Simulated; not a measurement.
Consider the germylene formation by 1,1-elimination: `[SiH3]/C=[CH]/[GeH3]` → `C=C[SiH3]` + `[GeH2]`.

Isolated molecules relaxed with PBE0-D4/def2-TZVP; ΔE leaves out vibrations. CCSD(T)/CBS adds triple-zeta CCSD(T) − MP2 to the extrapolated MP2 energy (def2 sets, frozen cores). Functionals use def2-TZVPP. For Ge outer-core shells are correlated without core-valence functions, which leaves a few kJ/mol of doubt a bond. Scalar relativity is left out up to krypton.

(1) Is it downhill or uphill in electronic energy at CCSD(T)/CBS, and by how much? (An estimate is asked.)

(2) What do these levels give: LDA (SPW92), B97M-V, r2SCAN0-D4, PBE-QIDH, PBE, PBE0, RPA@PBE/def2-TZVPP, MP2/def2-SVP, CCSD(T)/def2-SVP, MP2/def2-TZVPP, CCSD(T)/def2-TZVPP, MP2/def2-QZVPP? (An estimate is asked.)

Largest T1 diagnostic among the species: 0.012.

## Answers

(1) Computed: Uphill: ΔE = +37.9 kcal/mol.

(2) The calculation gave: LDA (SPW92) 45.7, B97M-V 38.1, r2SCAN0-D4 40.6, PBE-QIDH 41.8, PBE 35.0, PBE0 37.2, RPA@PBE/def2-TZVPP 35.6, MP2/def2-SVP 40.7, CCSD(T)/def2-SVP 35.8, MP2/def2-TZVPP 43.1, CCSD(T)/def2-TZVPP 39.0, MP2/def2-QZVPP 42.4 kcal/mol.

The D4 term adds +3.1 kcal/mol with B3LYP and +1.7 kcal/mol with PBE0; it sums over pairs of atoms, weighted by their polarisabilities, and B3LYP, whose exchange is more repulsive, gets the larger term. Leaving LDA and LC-ωPBE aside and taking each functional with its dispersion term where it has one, the values, not all of them listed here, spread over 10.9 kcal/mol, from BLYP-D4 to PBE-QIDH. LDA lies +10.7 kcal/mol from PBE without D4.

B3LYP here is the variant with VWN-RPA as its local correlation; programs differ in this.

Wall times of runs on species here (3 to 12 atoms): CCSD(T)/def2-SVP single point (3 runs), 0.55 to 3.8 s each on 2 to 4 threads; LC-wPBE/def2-TZVPP single point, 2 s on 4 threads; PBE0-D4/def2-TZVP relaxation (3 runs), 2.7 to 22 s each on 2 to 4 threads; PBE0-D4/def2-TZVP vibrational analysis (3 runs), 3 s to 2 min each on 2 to 4 threads. The processor was Intel Xeon Platinum 8559C (where recorded). Some hosts were shared, and the program was a development build.
